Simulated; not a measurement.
Reactions of C$_{2}$H$_{7}$BFNSi, SMILES `B[SiH](F)CC=N`.

Calculated with an electronic-structure code (gas phase, PBE0-D4/def2-TZVP geometries, no zero-point term in ΔE). CCSD(T)/CBS is the MP2 limit (def2-TZVPP, def2-QZVPP) plus CCSD(T) − MP2 in def2-TZVPP, frozen cores. This one scheme is used for every species. Elements past krypton have def2 core potentials. For I outer-core shells are correlated without core-valence functions, which leaves a few kJ/mol of doubt a bond. Each species was taken in one conformer, which may not be the lowest. Close contacts that the SMILES don't draw, and that count in the energies: I···B 2.62 Å in `B[SiH](F)I`.

Q: Order these by ΔE at CCSD(T)/CBS, lowest first. (Best estimate.)
A. `B[SiH](F)CC=N` + H₂S → `N=CCS` + `B[SiH2]F`
B. `B[SiH](F)CC=N` + `CC` → `B[SiH](F)CC` + `CC=N`
C. `B[SiH](F)CC=N` + BH₃ → `B[SiH](B)F` + `CC=N`
D. `B[SiH](F)CC=N` + HCl → `N=CCCl` + `B[SiH2]F`
E. `B[SiH](F)CC=N` + HI → `B[SiH](F)I` + `CC=N`

A: E (-100.0 kJ/mol), B (+7.8 kJ/mol), C (+17.7 kJ/mol), A (+58.0 kJ/mol), D (+69.9 kJ/mol).

Largest T1 diagnostic: 0.013, for `B[SiH](B)F`.

Wall times of runs on species here: PBE0-D4/def2-TZVP vibrational analysis (11 runs), 1.5 s to 7 min each. They ran on 2 threads of various Arm Neoverse and Intel Xeon processors (where recorded). Some shared hosts; development build.
